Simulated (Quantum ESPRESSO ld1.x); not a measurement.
Species: the copper ion Cu2+. Configuration: [Ar] 3d7 4f2 (not the ground configuration). Calculated with ld1.x of Quantum ESPRESSO 7.5: non-relativistic Kohn-Sham, LDA (Slater exchange, Perdew-Zunger correlation), spin-polarised, spherical densities, point nucleus; open shells are filled with parallel spins first.

Unscreened Slater integrals over Kohn-Sham orbitals (cm^-1). They are taken over the spin-up orbitals.

integral,value
"F0(4f,4f)",41904
"F2(4f,4f)",22805
"F4(4f,4f)",15069
"F6(4f,4f)",11093
"F0(4f,3d)",53111
"F2(4f,3d)",3899.6
"F4(4f,3d)",994.18
"G1(4f,3d)",970.09
"G3(4f,3d)",548.06
"G5(4f,3d)",373.36
"F0(4f,3p)",53141
"F2(4f,3p)",3183.1
"G2(4f,3p)",339.95
"G4(4f,3p)",217.95
"F0(4f,3s)",53146
"G3(4f,3s)",210.34
"F0(3d,3d)",252900
"F2(3d,3d)",119470
"F4(3d,3d)",74814
"F0(3d,3p)",261060
"F2(3d,3p)",124840
"G1(3d,3p)",152910
"G3(3d,3p)",93840
"F0(3d,3s)",264250
"G2(3d,3s)",116180
"F0(3p,3p)",271900
"F2(3p,3p)",136200
"F0(3p,3s)",275160
"G1(3p,3s)",182100
"F0(3s,3s)",278780

Derived for the open shells (J is the average intra-shell exchange parameter used in DFT+U). 3d: Racah B = F2/49 - 5 F4/441 = 1590 cm^-1, C = 35 F4/441 = 5938 cm^-1, C/B = 3.73, F4/F2 = 0.626, J = (F2 + F4)/14 = 13880 cm^-1. 4f: F4/F2 = 0.661, F6/F2 = 0.486, J = (286 F2 + 195 F4 + 250 F6)/6435 = 1901 cm^-1.

Time and hardware: the run behind this took 0.61 s (wall time) on one thread (processor not recorded).
